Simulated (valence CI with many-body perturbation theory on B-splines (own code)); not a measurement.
# Cn XXXII: calculated level list

Computed by relativistic CI+MBPT: three valence electrons over a frozen Dirac-Fock core [Xe] 4f14 5d10, radial functions for each j: 7 s, 7 p, 7 d, 7 f, 4 g, 2 h, with the one-electron correlation potential Σ1 (screened to all orders), the two-electron term Σ2, the three-electron term Σ3, Breit, model QED; selected single and double excitations, second order for the rest, scaled by the run's own slope (own B-spline code, finite nucleus).

The last digits are not significant, and no measured levels were compared; by estimate large intervals hold to a few tenths of a per cent, small ones and those within an open d or f shell to about a per cent. Excitations out of the core, of the other parity, are not computed and may begin above about 161 eV (a cautious bound); beyond it only levels of the ground parity were kept, without lifetimes. The start configuration was taken from a lighter ion of the sequence.

Levels 1 to 45 of 166, with energies above the lowest level, (5f5/2^3) J=9/2. "Leading %" is the weight of the configuration and term that name the level; weights of strongly mixed levels are sums over their largest components and can fall short. In the jj column 3d3/2^4 stands for four electrons in 3d with j = 3/2. Lifetimes count E1, E2, E3, M1 and M2 decay at the calculated energies, and are blank where another channel may lead or the interval is too uncertain; long ones can be off by a factor of two.

| No. | Configuration | Term | J | E (cm⁻¹) | Leading % | Lifetime | Leading jj |
| --- | --- | --- | --- | --- | --- | --- | --- |
| 1 | 5f3 | 4I° | 9/2 | 0.0 | 61 |  | 5f5/2^3 (97 %) |
| 2 | 5f3 | 2D° | 3/2 | 26712 | 42 |  | 5f5/2^3 (97 %) |
| 3 | 5f3 | 4G° | 5/2 | 44341 | 44 | 200 ms | 5f5/2^3 (95 %) |
| 4 | 5f3 | 4I° | 11/2 | 62851 | 87 | 133 μs | 5f5/2^2 5f7/2 (99 %) |
| 5 | 5f3 | 2G° | 9/2 | 77861 | 35 | 210 μs | 5f5/2^2 5f7/2 (97 %) |
| 6 | 5f3 | 4F° | 5/2 | 86960 | 65 | 252 μs | 5f5/2^2 5f7/2 (98 %) |
| 7 | 5f3 | 2K° | 13/2 | 87509 | 52 | 3.99 ms | 5f5/2^2 5f7/2 (92 %) |
| 8 | 5f3 | 4S° | 3/2 | 87541 | 37 | 274 μs | 5f5/2^2 5f7/2 (98 %) |
| 9 | 5f3 | 2G° | 7/2 | 89428 | 52 | 802 μs | 5f5/2^2 5f7/2 (99 %) |
| 10 | 5f3 | 4G° | 7/2 | 100530 | 57 | 214 μs | 5f5/2^2 5f7/2 (96 %) |
| 11 | 5f3 | 2L° | 15/2 | 101300 | 43 | 42.4 ms | 5f5/2^2 5f7/2 (94 %) |
| 12 | 5f3 | 4D° | 5/2 | 108930 | 39 | 212 μs | 5f5/2^2 5f7/2 (97 %) |
| 13 | 5f3 | 4D° | 1/2 | 109280 | 63 | 271 μs | 5f5/2^2 5f7/2 (99 %) |
| 14 | 5f3 | 4D° | 3/2 | 109470 | 44 | 583 μs | 5f5/2^2 5f7/2 (95 %) |
| 15 | 5f3 | 2I° | 11/2 | 111420 | 42 | 2.65 ms | 5f5/2^2 5f7/2 (97 %) |
| 16 | 5f3 | 2H° | 9/2 | 120050 | 35 | 2.81 ms | 5f5/2^2 5f7/2 (86 %) |
| 17 | 5f2.6s | 4H | 7/2 | 123490 | 83 | 71.3 μs | 5f5/2^2 6s (99 %) |
| 18 | 5f2.6s | 4H | 9/2 | 133240 | 45 | 18.1 μs | 5f5/2^2 6s (97 %) |
| 19 | 5f3 | 4I° | 13/2 | 138420 | 62 | 81.4 μs | 5f5/2 5f7/2^2 (93 %) |
| 20 | 5f2.6s | 4F | 3/2 | 140590 | 73 | 4.50 μs | 5f5/2^2 6s (96 %) |
| 21 | 5f2.6s | 4F | 5/2 | 147820 | 43 | 2.49 μs | 5f5/2^2 6s (96 %) |
| 22 | 5f3 | 2H° | 9/2 | 152090 | 41 | 94.6 μs | 5f5/2 5f7/2^2 (97 %) |
| 23 | 5f3 | 4F° | 7/2 | 154300 | 41 | 136 μs | 5f5/2 5f7/2^2 (76 %) |
| 24 | 5f3 | 4I° | 15/2 | 156160 | 51 | 181 μs | 5f5/2 5f7/2^2 (86 %) |
| 25 | 5f3 | 2H° | 11/2 | 157340 | 67 | 163 μs | 5f5/2 5f7/2^2 (94 %) |
| 26 | 5f3 | 4S° | 3/2 | 159960 | 38 | 102 μs | 5f5/2 5f7/2^2 (97 %) |
| 27 | 5f3 | 4D° | 7/2 | 160340 | 43 | 228 μs | 5f5/2^2 5f7/2 (50 %) |
| 28 | 5f3 | 2D° | 5/2 | 168930 | 69 | 155 μs | 5f5/2 5f7/2^2 (98 %) |
| 29 | 5f3 | 4G° | 9/2 | 170050 | 40 | 109 μs | 5f5/2 5f7/2^2 (92 %) |
| 30 | 5f3 | 2P° | 1/2 | 175540 | 63 | 167 μs | 5f5/2 5f7/2^2 (99 %) |
| 31 | 5f3 | 4G° | 11/2 | 176580 | 36 | 183 μs | 5f5/2 5f7/2^2 (96 %) |
| 32 | 5f3 | 2I° | 13/2 | 180030 | 86 | 282 μs | 5f5/2 5f7/2^2 (99 %) |
| 33 | 5f3 | 2D° | 3/2 | 183540 | 47 | 59.5 μs | 5f5/2 5f7/2^2 (97 %) |
| 34 | 5f3 | 2L° | 17/2 | 184040 | 100 | 309 μs | 5f5/2 5f7/2^2 (100 %) |
| 35 | 5f3 | 2F° | 5/2 | 188290 | 49 | 51.2 μs | 5f5/2 5f7/2^2 (97 %) |
| 36 | 5f2.6s | 4P | 1/2 | 188920 | 63 | 12.1 μs | 5f5/2^2 6s (93 %) |
| 37 | 5f2.6s | 4H | 11/2 | 195520 | 86 | 13.1 μs | 5f5/2 5f7/2 6s (98 %) |
| 38 | 5f2.6s | 4H | 9/2 | 198360 | 50 | 9.75 μs | 5f5/2 5f7/2 6s (98 %) |
| 39 | 5f3 | 2F° | 7/2 | 199480 | 37 | 141 μs | 5f5/2 5f7/2^2 (73 %) |
| 40 | 5f2.6s | 4F | 7/2 | 201110 | 83 | 4.27 μs | 5f5/2 5f7/2 6s (99 %) |
| 41 | 5f3 | 2G° | 9/2 | 206000 | 76 | 137 μs | 5f5/2 5f7/2^2 (85 %) |
| 42 | 5f2.6s | 2H | 9/2 | 209280 | 48 | 1.92 μs | 5f5/2 5f7/2 6s (99 %) |
| 43 | 5f2.6s | 4F | 5/2 | 210140 | 53 | 2.32 μs | 5f5/2 5f7/2 6s (96 %) |
| 44 | 5f2.6s | 2F | 7/2 | 214340 | 42 | 1.17 μs | 5f5/2 5f7/2 6s (98 %) |
| 45 | 5f3 | 2F° | 7/2 | 214600 | 55 | 11.8 μs | 5f5/2 5f7/2^2 (90 %) |

Where two levels of one J and parity lie close, their mixing, g and order are uncertain.

The ionisation energy to 5f2 3H_4 of the next ion comes out as 875.64 eV. All 166 levels together are meant to be complete up to 1301000 cm⁻¹.

Cost: the run behind this took 95 s on one thread of Intel Xeon at 2.3 GHz. The host was shared with other jobs, which can slow a run.
